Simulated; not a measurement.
Born–Oppenheimer molecular dynamics of F2GeH2 (5 atoms, charge 0, multiplicity 1). It starts at the highest image of a converged band, a first-order saddle point between two minima.

All numbers below come from RKS B3LYP/def2-SVP.

```json
{"ensemble": "NVE (velocity Verlet)", "time step": "0.5 fs", "steps asked": "200", "starting velocities drawn for": "300 K", "seed": "11217"}
```

Frames 1 fs apart, positions in Å.

Velocities at 10 fs (Å/ps):

```
Ge -1.77 -0.60 0.38
H 57.32 0.69 -8.32
F 1.20 2.48 0.43
F 2.86 0.20 -0.43
H -6.76 -7.51 -18.73
```

```xyz
5
Properties=species:S:1:pos:R:3 time_fs=10 energy_less_start_eV=-0.112 T=589
Ge -0.248 -0.097 0.341
H 1.191 0.063 1.319
F 1.756 0.035 0.373
F -0.653 1.335 -0.555
H -0.709 -1.142 -0.815
5
Properties=species:S:1:pos:R:3 time_fs=11 energy_less_start_eV=-0.180 T=766
Ge -0.250 -0.098 0.341
H 1.253 0.064 1.308
F 1.758 0.037 0.373
F -0.650 1.335 -0.555
H -0.714 -1.148 -0.832
5
Properties=species:S:1:pos:R:3 time_fs=12 energy_less_start_eV=-0.265 T=983
Ge -0.252 -0.098 0.342
H 1.325 0.065 1.290
F 1.760 0.040 0.374
F -0.647 1.336 -0.556
H -0.713 -1.152 -0.844
5
Properties=species:S:1:pos:R:3 time_fs=13 energy_less_start_eV=-0.334 T=1159
Ge -0.255 -0.099 0.342
H 1.405 0.066 1.269
F 1.762 0.042 0.376
F -0.644 1.337 -0.557
H -0.707 -1.152 -0.853
5
Properties=species:S:1:pos:R:3 time_fs=14 energy_less_start_eV=-0.362 T=1234
Ge -0.258 -0.101 0.342
H 1.490 0.067 1.255
F 1.766 0.045 0.377
F -0.641 1.338 -0.558
H -0.696 -1.149 -0.857
5
Properties=species:S:1:pos:R:3 time_fs=15 energy_less_start_eV=-0.410 T=1361
Ge -0.261 -0.102 0.343
H 1.575 0.070 1.261
F 1.771 0.047 0.376
F -0.638 1.340 -0.559
H -0.678 -1.144 -0.858
5
Properties=species:S:1:pos:R:3 time_fs=16 energy_less_start_eV=-0.519 T=1636
Ge -0.265 -0.103 0.343
H 1.660 0.074 1.291
F 1.777 0.050 0.375
F -0.635 1.342 -0.561
H -0.656 -1.136 -0.858
5
Properties=species:S:1:pos:R:3 time_fs=17 energy_less_start_eV=-0.584 T=1801
Ge -0.270 -0.105 0.344
H 1.745 0.079 1.334
F 1.784 0.053 0.372
F -0.632 1.345 -0.562
H -0.629 -1.127 -0.857
5
Properties=species:S:1:pos:R:3 time_fs=18 energy_less_start_eV=-0.564 T=1755
Ge -0.274 -0.106 0.344
H 1.831 0.083 1.369
F 1.792 0.055 0.370
F -0.629 1.347 -0.564
H -0.598 -1.117 -0.856
5
Properties=species:S:1:pos:R:3 time_fs=19 energy_less_start_eV=-0.541 T=1697
Ge -0.279 -0.108 0.345
H 1.916 0.088 1.383
F 1.801 0.058 0.369
F -0.626 1.350 -0.566
H -0.562 -1.108 -0.857
5
Properties=species:S:1:pos:R:3 time_fs=20 energy_less_start_eV=-0.587 T=1817
Ge -0.284 -0.110 0.346
H 1.997 0.091 1.367
F 1.810 0.061 0.369
F -0.623 1.354 -0.568
H -0.523 -1.101 -0.861
5
Properties=species:S:1:pos:R:3 time_fs=21 energy_less_start_eV=-0.701 T=2106
Ge -0.289 -0.112 0.347
H 2.071 0.094 1.323
F 1.821 0.064 0.370
F -0.620 1.357 -0.571
H -0.481 -1.097 -0.869
```

Of the whole run (100 fs, mean temperature of the second half 2078 K): The conserved energy stayed within 0.51 meV per atom of its start (net change -0.057 meV per atom), so the integration is sound. The kinetic energy rose, since the run started high on the potential surface and went downhill. It ends in pieces (FGeH + FH), so much of that is their flight and rotation, not heat. A run of 0.1 ps of so small a system gives no equilibrium averages. The orbitals stay closed-shell, which can raise the energy where a bond breaks towards radicals; this wasn't checked here.

Time of the run: 6.5 min on 1 thread of Arm Neoverse V1 (shared host), peak memory 0.13 GiB.
